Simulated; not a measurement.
Vertical ionisation energy (eV) of eight compounds of closed-shell metals: PBE beside PBE0, computed with an electronic-structure code for isolated molecules in the bases named; differences from unrounded values. The eight are the first of their class met in an unordered collection, after screening for sound electronic states; none was chosen by its value. Functionals give these values as differences of separate SCF runs (ΔSCF), EOM-CCSD as a root; each molecule has one DFT geometry for both levels.

```tsv
molecule	basis	PBE0
Zn(Br)(SiH3) (BrH3SiZn), SMILES [Br][Zn][SiH3]	def2-SVPD	10.17
GaH6P3, SMILES [Ga]([PH2])([PH2])[PH2]	def2-SVPD	8.77
Zn(Me)(OMe) (C2H6OZn), SMILES C[O][Zn][CH3]	def2-SVPD	9.38
Ga(F)(vinyl)(OH) (C2H4FGaO), SMILES C=[CH][Ga]([OH])[F]	def2-SVPD	10.69
C2H8GaN, SMILES [CH3][Ga]([CH3])[NH2]	def2-SVPD	9.23
CH6AlNO2, SMILES C[O][Al]([NH2])[OH]	def2-SVPD	9.46
Al(H)(Me)2(OH2) (C2H9AlO), SMILES O.[CH3][AlH][CH3] (of its parts, which are bonded in the computed structure), neutral, multiplicity 1	def2-SVPD	9.12
Ga(H)(OH)2(SH2) (GaH5O2S), SMILES S.[OH][GaH][OH] (of its parts, which are bonded in the computed structure), neutral, multiplicity 1	def2-SVPD	10.04
```

Estimate the PBE values and say how PBE differs from PBE0 over the set. (An estimate is asked for; the answer gives what the named calculation found.)


```tsv
molecule	PBE	difference
Zn(Br)(SiH3) (BrH3SiZn), SMILES [Br][Zn][SiH3]	9.91	-0.25
GaH6P3, SMILES [Ga]([PH2])([PH2])[PH2]	8.50	-0.27
Zn(Me)(OMe) (C2H6OZn), SMILES C[O][Zn][CH3]	9.19	-0.19
Ga(F)(vinyl)(OH) (C2H4FGaO), SMILES C=[CH][Ga]([OH])[F]	10.40	-0.29
C2H8GaN, SMILES [CH3][Ga]([CH3])[NH2]	8.97	-0.26
CH6AlNO2, SMILES C[O][Al]([NH2])[OH]	9.04	-0.43
Al(H)(Me)2(OH2) (C2H9AlO), SMILES O.[CH3][AlH][CH3] (of its parts, which are bonded in the computed structure), neutral, multiplicity 1	8.84	-0.28
Ga(H)(OH)2(SH2) (GaH5O2S), SMILES S.[OH][GaH][OH] (of its parts, which are bonded in the computed structure), neutral, multiplicity 1	9.51	-0.53
```
PBE lies below PBE0 in 8 and above it in 0 of the eight; the mean signed difference is -0.31 and the largest -0.53 eV.
